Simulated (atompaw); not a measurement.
PBE PAW (atompaw) dataset for neptunium (Np), scalar-relativistic all-electron reference.

atompaw 4.2.0.5 input, output lines left out:

```
Np 93
GGA-PBE scalarrelativistic loggrid 2001 logderivrange -6 5 276
7 7 6 5 0 0
7 1 0
6 2 2
5 3 3
0 0 0
c
c
c
c
c
v
v
c
c
c
c
v
v
c
c
c
v
c
v
3
2.85 2.50 2.65 1.70
n
n
y
0.95
n
y
2.1
n
bloechl sinc
4 0 ultrasoft
```

All-electron outer shells of the reference configuration (PBE, scalar-relativistic, ld1.x):

| shell | level (eV) | outermost node (bohr) | outermost maximum (bohr) |
| --- | --- | --- | --- |
| 5p | -222.07 | 0.40 | 0.69 |
| 5d | -109.09 | 0.42 | 0.77 |
| 6s | -52.85 | 0.76 | 1.31 |
| 6p | -26.14 | 0.87 | 1.56 |
| 5f | -7.48 | 0.43 | 1.00 |
| 7s | -4.68 | 1.69 | 3.29 |
| 6d | -3.07 | 1.04 | 2.24 |
| 7p | -1.21 | 2.12 | 4.73 |

(1) Estimate the cutoffs (Ry, on a coarse ladder) from which the occupation-weighted sum of valence levels, in a spherical-Bessel basis at the reference potential, stays within 10 and 1 mRy of its value at 400 Ry.

(2) What does a ghost test show?

(3) Is the overlap operator S = 1 + Σ q|β⟩⟨β| positive definite (Bessel basis up to 400 Ry)?

(4) Which valence shell sets the plane-wave cutoff?

Answers

(1) 30 Ry and 40 Ry.

(2) No extra level below or beside the all-electron valence levels (s, p, d, f tested).

(3) Yes: its lowest eigenvalue is 0.37 (s channel).

(4) 5f: its level needs 35 Ry to come within 1 mRy, against 18 Ry for 6s.

The atompaw run behind this needed 14 s of wall time on one thread (processor not recorded).
